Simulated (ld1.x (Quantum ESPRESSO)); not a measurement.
Values are calculated unless marked as measured or tabulated.
**Hardness and transferability of assorted potentials**

Generated with ld1.x 7.5 (TM, RRKJ, ultrasoft, PAW), atompaw 4.2 or ONCVPSP 4.0.1. The cutoff is in Ry: for ld1.x and atompaw files where the sum of valence levels is converged to 10 mRy in a Bessel basis, for ONCV files where the hardest occupied wave has 1 mHa per electron of residual kinetic energy. The error is the largest all-electron minus pseudo excitation energy over each file’s own four to seven test configurations (ionisations up to +4, promotions, holes and added fractions of an electron), all of which were solved. The labels leave out finer settings (local radius, basis sizes, second energies), which also bear on the numbers. Spin-polarised tests are not counted. The rows are a selection from randomly drawn settings: files with unsolved tests, undetermined cutoffs or missed reference levels are left out.

A true bound ghost makes a file unfit for plane-wave use even where its test errors are small: the radial tests pick states by their node count and pass the ghost by.

```tsv
element	potential	cutoff (Ry)	largest error (meV)	bound ghosts
Mn	ultrasoft, Wu–Cohen, scalar-relativistic, rc 2.60/1.35/2.00 (spd), local smoothed, core correction yes, reference 3p6 3d5 4s1 4p0	45	-75	s
Zn	TM semilocal, PBE, scalar-relativistic, rc 2.30/3.30 (sp), local p, core correction yes, reference 4s1.75 4p0.25	10	-179	none
As	TM, PBE, scalar-relativistic, rc 1.30/1.60 (sp), local s, core correction yes, reference 4s2 4p1	50	-188	p
Pt	TM, PBEsol, scalar-relativistic, rc 2.50/3.00/2.10 (spd), local s, core correction yes, reference 5d9 6s1 6p0	40	-369	none
```

Question: Fill in the row for Md: TM, PBE, fully relativistic, rc 2.30/3.50/3.60 (spd), local s, core correction yes, reference 6d1 7s1.5 7p0.

Answer: cutoff 12 Ry, largest error -76 meV, bound ghosts: none.

Question: Fill in the row for Hg: TM, LDA (PZ), fully relativistic, rc 1.85/2.20/1.90 (spd), local smoothed, core correction yes, reference 5d10 6s1.75 6p0.

Answer: cutoff 50 Ry, largest error -57 meV, bound ghosts: s, p3/2, p1/2.

Question: Fill in the row for Pd: RRKJ, PBE, scalar-relativistic, rc 1.20/1.65/1.45 (spd), local s, core correction yes, reference 4s2 4p6 4d10 5s0 5p0.

Answer: cutoff 110 Ry, largest error +238 meV, bound ghosts: none.

Timing: 7 timed runs behind this took 1.1 to 2.3 s of wall time each (median 1.9 s), on one thread (processor not recorded).
